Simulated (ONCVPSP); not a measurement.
**Scattering properties, ONCV potential for U**

- Element: uranium
- Generator: ONCVPSP 4.0.1
- Type: optimised norm-conserving Vanderbilt (ONCV)
- Functional: PBEsol
- Relativity: scalar-relativistic
- Frozen core: [Xe] 4f14 5d10
- Valence charge: 14
- Reference configuration: 5f2.5 6s2 6p6 6d1.5 7s2
- Partial waves: 6s+7s: rc 2.75 bohr, ncon 4, nbas 8, qcut 4.1 1/bohr, 2 projectors; 6p: rc 1.75 bohr, ncon 4, nbas 8, qcut 4 1/bohr, 1 projector; 6d: rc 3.40 bohr, ncon 3, nbas 8, qcut 5.4 1/bohr, 1 projector; 5f: rc 1.90 bohr, ncon 4, nbas 8, qcut 10.8 1/bohr, 2 projectors, debl 3.5 Ha
- Local potential: polynomial inside 1.40 bohr (lpopt 5, dvloc0 0 Ha)
- Core correction: Teter function, fcfact 5, rcfact 1.35

The phase is arctan(r·R′/R) of the radial function R(r), unwrapped; energies in Ha, scanned from -3 to 5 Ha. A pole is an energy at which the radial function vanishes at the test radius. The pseudo phase is shifted by a multiple of π to meet the all-electron one at the reference energy, and phase errors are pseudo minus all-electron; the curves can meet again beyond the range given. Levels narrower than the energy grid can be missing from the lists of poles. Where the grid stepped over a known ghost or core level, its pole and its step of π were put in at the level’s energy.

A narrow feature of the pseudo curve, probably an extra level, lies near -0.78 Ha in the p channel; the grid steps over it, so the window and error are not given (n/a).

```tsv
channel	radius (bohr)	reference energy (Ha)	poles, all-electron	poles, pseudo	unbroken range about the reference energy with phases within 0.05 rad	phase error 1 Ha above the reference energy (rad)
s	2.79	-0.16	-1.75, 1.72	-2.13, -1.75, 1.69	-2.1 to 2.8	-0.001
p	1.78	-0.89	1.58	1.87	n/a	n/a
d	3.46	-0.10	0.18, 2.31	0.17, 1.12, 2.74	below 0.5	-1.563
f	1.93	-0.18	0.32	0.32	the whole range	+0.000
```

Note: ghosts flagged at negative energy: s at -58.1 eV, p at -20.7 eV; no localised positive-energy state flagged. A true bound ghost makes a file unfit for plane-wave use.

Phases in the p channel:

| E (Ha) | all-electron | pseudo |
| --- | --- | --- |
| -2.98 | 1.043 | 1.008 |
| -2.76 | 0.973 | 0.932 |
| -2.54 | 0.880 | 0.829 |
| -2.32 | 0.749 | 0.686 |
| -2.10 | 0.562 | 0.485 |
| -1.88 | 0.296 | 0.209 |
| -1.66 | -0.050 | -0.127 |
| -1.44 | -0.415 | -0.464 |
| -1.22 | -0.719 | -0.739 |
| -1.00 | -0.938 | -0.941 |
| -0.78 | -1.091 | -1.131 |
| -0.56 | -1.200 | -1.181 |
| -0.34 | -1.280 | -1.261 |
| -0.12 | -1.341 | -1.321 |
| 0.10 | -1.390 | -1.369 |
| 0.32 | -1.429 | -1.408 |
| 0.54 | -1.462 | -1.441 |
| 0.76 | -1.490 | -1.469 |
| 0.98 | -1.515 | -1.493 |
| 1.20 | -1.537 | -1.515 |
| 1.42 | -1.557 | -1.535 |
| 1.64 | -1.575 | -1.553 |
| 1.86 | -1.593 | -1.570 |
| 2.08 | -1.610 | -1.587 |
| 2.30 | -1.627 | -1.603 |
| 2.52 | -1.644 | -1.619 |
| 2.74 | -1.661 | -1.635 |
| 2.96 | -1.679 | -1.651 |
| 3.18 | -1.698 | -1.669 |
| 3.40 | -1.718 | -1.687 |
| 3.62 | -1.741 | -1.708 |
| 3.84 | -1.766 | -1.731 |
| 4.06 | -1.796 | -1.758 |
| 4.28 | -1.831 | -1.791 |
| 4.50 | -1.875 | -1.832 |
| 4.72 | -1.930 | -1.884 |
| 4.94 | -2.004 | -1.957 |

The phases are scanned on a grid, which can step over a narrow ghost, so a range of agreement may be shorter than given.

Time and hardware: the ONCVPSP run behind this took 8.4 s (wall time) on one thread (processor not recorded).
